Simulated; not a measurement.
Program: an electronic-structure code. Geometries: PBE0-D4/def2-TZVP. ΔE: electronic, gas phase. CBS: MP2 limit from def2 TZ/QZ plus the TZ coupled-cluster correction, frozen cores. This one scheme is used for every species. DFT in def2-TZVPP. One conformer a species, not always the lowest.

Consider the formal exchange of groups at the Si–C bond: `O[SiH2]C[SiH](O)F` + `COCO` → `OCO[SiH2]O` + `CC[SiH](O)F`.

`O[SiH2]C[SiH](O)F`:

Z-matrix (Å, degrees):
```
Si
C 1 1.857
O 1 1.666 2 105.2
H 1 1.489 2 112.2 3 119.0
H 1 1.487 2 111.4 3 -119.4
Si 2 1.861 1 114.2 3 42.5
H 2 1.096 1 108.9 3 -78.3
H 2 1.096 1 108.7 3 165.0
H 3 0.958 1 118.1 2 -179.6
O 6 1.626 2 111.0 1 -55.0
F 6 1.602 2 106.5 1 66.0
H 6 1.477 2 114.1 1 -176.6
H 10 0.967 6 113.9 2 35.8
```

`COCO`:

Cartesian coordinates in Å:
```
C 1.152 0.326 -0.605
O 0.583 -0.549 0.343
C -0.806 -0.587 0.293
O -1.412 0.605 0.701
H 2.234 0.265 -0.489
H 0.884 0.024 -1.626
H 0.827 1.358 -0.447
H -1.098 -1.428 0.931
H -1.159 -0.755 -0.732
H -1.205 0.740 1.631
```

`OCO[SiH2]O`:

Z-matrix (Å, degrees):
```
C
O 1 1.396
O 1 1.400 2 112.3
H 1 1.095 2 111.0 3 117.7
H 1 1.095 2 107.0 3 -122.6
Si 2 1.652 1 121.0 3 -61.7
H 3 0.962 1 108.1 2 -67.2
O 6 1.638 2 113.5 1 73.7
H 6 1.474 2 106.5 1 -169.6
H 6 1.489 2 106.9 1 -48.3
H 8 0.960 6 115.4 2 -61.2
```

`CC[SiH](O)F`:

Z-matrix (Å, degrees):
```
C
C 1 1.528
H 1 1.093 2 111.4
H 1 1.092 2 111.5 3 -120.0
H 1 1.092 2 111.5 3 119.7
Si 2 1.857 1 113.5 3 -59.1
H 2 1.097 1 110.7 3 178.7
H 2 1.096 1 110.6 3 62.1
F 6 1.602 2 107.4 1 178.5
O 6 1.635 2 113.2 1 -60.3
H 6 1.478 2 113.4 1 59.3
H 10 0.958 6 118.9 2 -54.3
```

Is it downhill or uphill in electronic energy at CCSD(T)/CBS, and by how much? (Estimate.)

The calculation gave: Downhill: ΔE = -116.6 kJ/mol.

What do these levels give: PBE, r2SCAN, CCSD/def2-TZVPP, HF/def2-QZVPP, MP2/def2-QZVPP, MP2/CBS(def2)? (An estimate is asked.)

The calculation gave: PBE -105.7, r2SCAN -112.2, CCSD/def2-TZVPP -118.0, HF/def2-QZVPP -128.6, MP2/def2-QZVPP -121.1, MP2/CBS(def2) -121.1 kJ/mol.

Largest T1 diagnostic among the species: 0.012.

The D4 term adds +3.4 kJ/mol with B3LYP and +1.8 kJ/mol with PBE0; it sums over pairs of atoms, weighted by their polarisabilities, and B3LYP, whose exchange is more repulsive, gets the larger term. In def2-TZVPP, CCSD(T) changes the Hartree–Fock value by +12.0 kJ/mol (the triples alone add +2.4 kJ/mol) and MP2 changes it by +7.4 kJ/mol.

B3LYP here is the variant with VWN-RPA as its local correlation; programs differ in this.

Wall times of runs on species here (10 to 13 atoms): PBE0-D4/def2-TZVPP single point (4 runs), 2.7 to 4.8 s each on 2 to 4 threads, plus one NVIDIA H100 GPU for one of the runs; MP2/def2-QZVPP single point (3 runs), 6 to 29 s each on 2 to 4 threads, plus one NVIDIA H100 GPU for one of the runs; CCSD(T)/def2-QZVPP single point, 31 s on one NVIDIA H100 GPU, with 2 threads; PBE0-D4/def2-TZVP relaxation (4 runs), 26 to 49 s each on 2 to 4 threads, plus one NVIDIA H100 GPU for one of the runs; CCSD(T)/def2-TZVPP single point (4 runs), 6.5 s to 3.8 min each on 2 to 4 threads, plus one NVIDIA H100 GPU for 2 of the runs; PBE0-D4/def2-TZVP vibrational analysis, 2.9 min on 4 threads. They ran on AMD EPYC 7R13 or Arm Neoverse V1. The hosts and some GPUs were shared, so the times are rough. The program was a development build.
